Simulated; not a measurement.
Born–Oppenheimer molecular dynamics of CH$_{5}$NSi$_{2}$ (9 atoms, charge 0, multiplicity 1). It starts from a relaxed structure.

Level of theory: RKS PBE-D4/6-31G.

- ensemble: NVE (velocity Verlet)
- time step: 0.5 fs
- steps asked: 150
- starting velocities drawn for: 500 K
- seed: 698121

Frames 5 fs apart, positions in Å, forces in eV/Å.

Velocities at 15 fs (Å/ps):

```
N 2.38 -3.71 -1.57
C -5.86 -2.69 3.39
Si -1.05 1.54 1.94
Si 2.26 2.08 -2.35
H 14.97 4.60 14.78
H -9.10 6.67 -14.91
H -21.77 -10.48 15.23
H 5.38 -5.24 -28.29
H 13.53 -12.72 5.86
```

```xyz
9
Properties=species:S:1:pos:R:3:forces:R:3 time_fs=15 energy_less_start_eV=0.222 T=255
N 1.655 1.006 -1.679 0.66 -0.02 -0.38
C 0.806 0.955 -0.854 -1.06 0.49 0.92
Si -0.096 1.274 0.764 0.00 -0.24 0.18
Si -0.650 -1.056 0.961 0.70 0.24 0.40
H 2.208 0.743 -2.451 0.51 -0.21 -0.84
H -1.392 1.746 0.137 -0.34 0.34 -0.35
H -1.714 -1.821 0.226 -0.18 0.02 -0.17
H 0.691 -1.731 0.781 0.04 -0.29 -0.13
H -0.859 -1.125 2.441 -0.33 -0.33 0.36
9
Properties=species:S:1:pos:R:3:forces:R:3 time_fs=20 energy_less_start_eV=0.257 T=217
N 1.664 0.987 -1.682 -0.72 -0.49 0.62
C 0.779 0.947 -0.839 1.92 0.44 -1.86
Si -0.103 1.282 0.774 -1.03 0.31 -0.22
Si -0.636 -1.047 0.951 0.16 -0.85 0.68
H 2.317 0.747 -2.445 -0.88 0.23 0.81
H -1.436 1.801 0.047 0.57 -0.10 0.26
H -1.810 -1.845 0.298 0.47 0.51 0.08
H 0.697 -1.776 0.631 -0.46 0.07 0.06
H -0.819 -1.221 2.481 -0.02 -0.12 -0.43
9
Properties=species:S:1:pos:R:3:forces:R:3 time_fs=25 energy_less_start_eV=0.160 T=323
N 1.659 0.961 -1.672 -0.91 -0.06 0.84
C 0.783 0.947 -0.855 0.51 0.46 -0.01
Si -0.118 1.292 0.782 -0.44 0.20 -0.44
Si -0.621 -1.043 0.947 0.03 -0.54 0.72
H 2.324 0.773 -2.370 0.67 -0.18 -0.86
H -1.371 1.842 0.005 0.17 -0.09 0.21
H -1.820 -1.765 0.374 -0.12 0.17 -0.34
H 0.613 -1.814 0.492 -0.05 0.00 0.05
H -0.786 -1.348 2.443 0.15 0.04 -0.17
9
Properties=species:S:1:pos:R:3:forces:R:3 time_fs=30 energy_less_start_eV=0.208 T=271
N 1.651 0.932 -1.660 2.45 -0.38 -2.54
C 0.793 0.957 -0.867 -1.77 0.49 2.49
Si -0.136 1.303 0.787 0.73 -0.19 -0.16
Si -0.606 -1.044 0.949 -0.21 -0.16 0.06
H 2.364 0.789 -2.367 -0.46 0.11 0.35
H -1.283 1.869 0.001 -0.78 0.19 -0.24
H -1.854 -1.641 0.377 -0.38 0.02 -0.38
H 0.517 -1.855 0.360 0.28 -0.08 -0.07
H -0.722 -1.471 2.376 0.14 -0.01 0.49
9
Properties=species:S:1:pos:R:3:forces:R:3 time_fs=35 energy_less_start_eV=0.170 T=312
N 1.667 0.899 -1.675 -1.75 0.10 1.41
C 0.781 0.976 -0.843 1.88 0.09 -1.04
Si -0.149 1.313 0.790 0.09 0.28 -0.45
Si -0.593 -1.048 0.951 -0.72 -0.92 -0.32
H 2.382 0.813 -2.367 0.08 -0.04 -0.15
H -1.337 1.921 -0.033 -0.02 -0.27 0.27
H -1.948 -1.503 0.305 0.54 0.21 0.29
H 0.469 -1.903 0.222 -0.14 0.30 0.20
H -0.626 -1.586 2.389 0.04 0.24 -0.21
9
Properties=species:S:1:pos:R:3:forces:R:3 time_fs=40 energy_less_start_eV=0.170 T=312
N 1.662 0.867 -1.673 -1.16 0.19 0.85
C 0.799 0.997 -0.832 1.31 -0.04 -0.75
Si -0.161 1.325 0.789 -0.03 0.37 -0.48
Si -0.585 -1.058 0.951 -0.34 -0.35 -0.30
H 2.388 0.830 -2.370 -0.13 -0.01 0.17
H -1.409 1.918 -0.016 0.36 -0.44 0.35
H -1.944 -1.326 0.289 0.13 -0.14 0.31
H 0.400 -1.891 0.124 0.00 0.17 0.13
H -0.523 -1.650 2.368 -0.13 0.25 -0.27
9
Properties=species:S:1:pos:R:3:forces:R:3 time_fs=45 energy_less_start_eV=0.236 T=240
N 1.641 0.836 -1.661 1.94 -0.26 -2.26
C 0.837 1.019 -0.830 -2.11 0.46 2.41
Si -0.172 1.340 0.785 1.00 -0.18 0.06
Si -0.580 -1.071 0.948 0.24 0.78 -0.48
H 2.378 0.846 -2.349 -0.13 -0.05 0.25
H -1.419 1.823 0.070 -0.39 -0.02 -0.30
H -1.924 -1.182 0.338 -0.71 -0.42 0.01
H 0.334 -1.847 0.051 0.29 -0.20 -0.18
H -0.446 -1.662 2.302 -0.14 -0.12 0.49
9
Properties=species:S:1:pos:R:3:forces:R:3 time_fs=50 energy_less_start_eV=0.198 T=282
N 1.638 0.804 -1.673 -1.36 0.31 1.15
C 0.845 1.048 -0.794 0.32 -0.32 -0.63
Si -0.176 1.354 0.780 0.60 -0.22 0.26
Si -0.574 -1.078 0.941 -0.23 0.42 -0.58
H 2.389 0.852 -2.317 0.67 0.06 -0.38
H -1.497 1.714 0.100 -0.08 0.07 -0.29
H -2.024 -1.133 0.407 0.34 -0.37 0.33
H 0.321 -1.834 -0.047 -0.14 0.00 0.20
H -0.401 -1.688 2.320 -0.12 0.05 -0.07
9
Properties=species:S:1:pos:R:3:forces:R:3 time_fs=55 energy_less_start_eV=0.260 T=214
N 1.624 0.776 -1.677 -0.62 0.72 0.97
C 0.856 1.071 -0.765 1.15 -0.80 -1.93
Si -0.175 1.366 0.778 -0.46 -0.16 0.13
Si -0.569 -1.082 0.929 -0.27 0.23 -0.03
H 2.456 0.869 -2.288 -0.83 0.02 0.82
H -1.584 1.623 0.066 0.75 0.06 0.06
H -2.066 -1.170 0.542 0.46 -0.23 0.14
H 0.284 -1.827 -0.105 -0.19 -0.02 0.25
H -0.382 -1.703 2.329 0.01 0.18 -0.40
9
Properties=species:S:1:pos:R:3:forces:R:3 time_fs=60 energy_less_start_eV=0.233 T=243
N 1.596 0.758 -1.662 0.34 -0.11 -0.51
C 0.883 1.080 -0.767 -1.69 -0.09 1.15
Si -0.177 1.377 0.777 0.12 -0.43 0.18
Si -0.566 -1.083 0.917 0.17 0.77 0.16
H 2.442 0.895 -2.157 0.95 0.08 -0.62
H -1.521 1.551 0.033 0.15 0.29 -0.23
H -2.027 -1.263 0.704 -0.52 -0.10 -0.28
H 0.213 -1.832 -0.115 0.16 -0.29 -0.21
H -0.358 -1.685 2.268 0.32 -0.12 0.35
9
Properties=species:S:1:pos:R:3:forces:R:3 time_fs=65 energy_less_start_eV=0.228 T=249
N 1.580 0.741 -1.658 1.88 0.27 -1.13
C 0.882 1.086 -0.751 -1.27 -0.24 0.91
Si -0.178 1.383 0.778 0.38 -0.55 0.33
Si -0.563 -1.079 0.906 -0.26 0.06 0.23
H 2.507 0.921 -2.083 -0.73 -0.22 0.17
H -1.426 1.548 -0.054 -0.44 0.41 -0.38
H -2.066 -1.376 0.812 0.19 0.18 -0.23
H 0.166 -1.891 -0.157 -0.04 0.05 0.07
H -0.264 -1.683 2.264 0.30 0.05 0.04
9
Properties=species:S:1:pos:R:3:forces:R:3 time_fs=70 energy_less_start_eV=0.272 T=200
N 1.585 0.729 -1.666 -1.72 0.98 2.27
C 0.860 1.085 -0.724 1.56 -1.35 -2.27
Si -0.177 1.386 0.781 -0.81 -0.24 -0.19
Si -0.561 -1.073 0.897 -0.21 -0.61 0.50
H 2.509 0.916 -2.018 0.51 0.09 -0.35
H -1.402 1.635 -0.207 0.32 0.17 0.43
H -2.074 -1.449 0.866 0.48 0.33 -0.10
H 0.115 -1.941 -0.187 -0.10 0.33 0.22
H -0.105 -1.668 2.267 -0.03 0.31 -0.50
```

Of the whole run (75 fs, mean temperature of the second half 252 K): The conserved energy stayed within 0.14 meV per atom of its start (net change 0.051 meV per atom), so the integration is sound. Over the second half the temperature averaged 0.50 of the 500 K drawn at the start: a run that starts near a minimum puts about half its kinetic energy into the potential. A run of 0.075 ps of so small a system gives no equilibrium averages. Limits of this set-up: no polarisation functions.

Run time: 5 min on 1 thread of Arm Neoverse V2, on a shared host, peak memory 0.1 GiB.
